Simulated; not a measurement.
Basis sets compared for SiHMe2Et (C₄H₁₂Si). Total charge 0; singlet. Geometry r2SCAN-D4/def2-SVP. The program on 4 threads of Arm Neoverse V2 on a shared host; times are rough, and most runs start from earlier orbitals.

```xyz
17

C     0.434   -1.800   -0.425
C     1.812    0.272    1.408
C    -0.545    1.142   -0.395
C    -1.880    0.819   -1.074
Si    0.179   -0.266    0.640
H    -0.793   -0.598    1.736
H    -0.518   -2.168   -0.841
H     0.879   -2.621    0.161
H     1.110   -1.584   -1.269
H     1.684    1.167    2.038
H     2.554    0.512    0.628
H     2.238   -0.524    2.042
H     0.209    1.431   -1.152
H    -0.656    2.026    0.262
H    -2.269    1.675   -1.650
H    -1.785   -0.028   -1.774
H    -2.652    0.544   -0.335
```

Another isomer (singlet) lies 0.57 eV lower at PBE0-D4/def2-TZVP; other spin states weren't run for this one.

Binding counts from free atoms (C triplet, Si triplet, H doublet) in the same basis, without a counterpoise term.

```
           level  functions  energy (Eh)  HOMO (eV)  LUMO (eV)  binding per atom (eV)  wall time
       HF/STO-3G         41    -442.2714      -9.59      13.66                   3.86     0.15 s
 PBE-D4/def2-SVP        134    -448.5781      -6.66       0.82                   3.95      1.1 s
PBE0-D4/def2-SVP        134    -448.6496      -7.98       1.64                   3.92      1.3 s
```

Problem. Estimate the rows for HF/def2-TZVP, PBE-D4/def2-TZVP (with forces), PBE0-D4/def2-TZVP.

Solution. 
| level | functions | energy (Eh) | HOMO (eV) | LUMO (eV) | binding per atom (eV) | wall time |
| --- | --- | --- | --- | --- | --- | --- |
| HF/def2-TZVP | 233 | -447.4850 | -11.11 | 3.53 | 2.99 | 1.2 s |
| PBE-D4/def2-TZVP (with forces) | 233 | -448.8578 | -6.72 | 0.30 | 3.93 | 2.5 s |
| PBE0-D4/def2-TZVP | 233 | -448.9221 | -7.99 | 1.07 | 3.90 | 4.5 s |
